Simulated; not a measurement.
The numbers below are computed, except where a source is named.
All-electron atom: Rn II in [Xe] 4f13.5 5d10 6s2 6p5.5 (fractional occupations, a model configuration).

Code: a radial shooting solver on a logarithmic mesh with Libxc functionals. Model: scalar-relativistic Kohn-Sham, r2SCAN, spin-polarised, spherical densities, finite nucleus; open shells are filled with parallel spins first (spin-orbit coupling, left out, can overturn this in heavy ions); meta-GGA in the generalised Kohn-Sham scheme; Fermi nuclear charge, rms radius 5.6915 fm.

Energy parts (hartree):
part                       energy
total                 -23545.7790
kinetic                26983.5508
electron-nucleus      -59001.9762
Hartree                 8891.6962
exchange-correlation    -419.0500

Orbitals (lengths in bohr, moments of r in powers of bohr; <r^-3> diverges for s and p1/2):
orbital  occ.  eigenvalue (hartree)       <r^4>  <r^-3>   <1/r>      <r^2>
1s up       1             -3626.810   2.787e-07       -   109.2  0.0003154
1s down     1             -3626.809   2.787e-07       -   109.2  0.0003154
2s up       1             -662.3406  0.00003938       -   25.72   0.004752
2s down     1             -662.3401  0.00003937       -   25.72   0.004752
2p up       3             -561.8344  0.00003381   35860   22.18   0.004120
2p down     3             -561.8335  0.00003381   35860   22.18   0.004120
3s up       1             -163.5983    0.001397       -   9.531    0.03043
3s down     1             -163.5738    0.001397       -   9.532    0.03043
3p up       3             -135.0650    0.001598    8492   8.514    0.03194
3p down     3             -135.0396    0.001598    8494   8.515    0.03193
3d up       5             -107.6197    0.001231   994.3   7.946    0.02654
3d down     5             -107.6003    0.001231   994.5   7.947    0.02653
4s up       1             -39.88617     0.02931       -   4.128     0.1430
4s down     1             -39.84912     0.02932       -   4.127     0.1430
4p up       3             -30.48810     0.03961    2153   3.690     0.1644
4p down     3             -30.45284     0.03964    2152   3.690     0.1645
4d up       5             -20.10546     0.05146   226.9   3.328     0.1819
4d down     5             -20.07051     0.05153   226.7   3.327     0.1820
4f up       7              -8.82636     0.06930   48.47   2.966     0.1932
4f down   6.5              -8.78898     0.06959   48.43   2.964     0.1935
5s up       1              -8.10397      0.6104       -   1.796     0.6563
5s down     1              -8.09169      0.6121       -   1.794     0.6573
5p up       3              -5.33517       1.022   452.0   1.555     0.8388
5p down     3              -5.32735       1.024   450.7   1.553     0.8397
5d up       5              -2.22329       2.602   35.95   1.244      1.280
5d down     5              -2.21729       2.591   35.91   1.244      1.278
6s up       1              -1.20995       20.51       -  0.7125      3.725
6s down     1              -1.19366       20.54       -  0.7135      3.724
6p up       3              -0.63287       53.20   56.63  0.5569      5.899
6p down   2.5              -0.61653       54.29   56.35  0.5554      5.945

The highest occupied level is 6p down at -16.777 eV. Spin moment in Bohr magnetons: 1.

The run behind this took 0.37 s of wall time on one thread (processor not recorded).
